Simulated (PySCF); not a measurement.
**Bh⁸⁸⁺: ionisation energy**

Bh⁸⁸⁺ [Ar] 3d1 [3d3/2^1, M_J = 3/2] → Bh⁸⁹⁺ [Ar], as a difference of total energies. Computed with PySCF 2.14 in an uncontracted even-tempered set (14 s from 40 bohr⁻², ratio 2.8; 13 p from 52 bohr⁻², ratio 2.8; 8 d from 52 bohr⁻², ratio 2.8; 3 f from 160 bohr⁻², ratio 3), with the two-component X2C-1e Hamiltonian. Correlated levels: [Ne] frozen; the 58 highest virtual spinors dropped. "Screened" scales the spin-orbit matrix elements by Boettger's factors to mimic the two-electron term; Breit and QED terms are absent.

```csv
method,ionisation energy (eV)
GHF (spin-free),13044.3
GMP2 (spin-free),13044.0
GHF (screened spin-orbit),13300.6
GMP2 (screened spin-orbit),13300.5
```

Breit and QED terms and the two-electron picture change are absent.

The spin-free rows lack the spin-orbit shift.

For comparison: 13300 ± 300 eV (theoretical estimate listed by NIST; NIST Atomic Spectra Database, ionization energies).
